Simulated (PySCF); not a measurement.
vanadium atom (V), quartet. Base run: PySCF with DF-HF/def2-TZVPD.

The PySCF input:
```python
from pyscf import gto, scf
import numpy

mol = gto.Mole()
mol.atom = '''
    V     0.00000000    0.00000000    0.00000000
'''
mol.basis = 'def2-tzvpd'
mol.spin = 3
mol.verbose = 4
mol.build()
print('smallest overlap eigenvalue', numpy.linalg.eigvalsh(mol.intor('int1e_ovlp'))[0])

mf = scf.UHF(mol)
mf = mf.density_fit(auxbasis='def2-universal-jkfit')
mf.kernel()
```

Each row names what was changed in the base input (with any setting that the change needs).

```
change                               ΔE vs base (mEh)  basis functions  orbitals kept  SCF cycles
-----------------------------------  ----------------  ---------------  -------------  ----------
base                                            0.000               48             48          20
remove_linear_dep_ threshold = 1e-5             0.000               48             48          20
cart = on                                      -1.034               55             55          17
remove_linear_dep_ threshold = 1e-2             0.000               48             48          20
remove_linear_dep_ threshold = 1e-8             0.000               48             48          20
remove_linear_dep_ threshold = 1e-3             0.000               48             48          20
remove_linear_dep_ threshold = 1e-4             0.000               48             48          20
remove_linear_dep_ threshold = 1e-6             0.000               48             48          20
```

Open shells are given as the SCF converged; they aren't shown to be the lowest states, and a large step between rows can be another state.
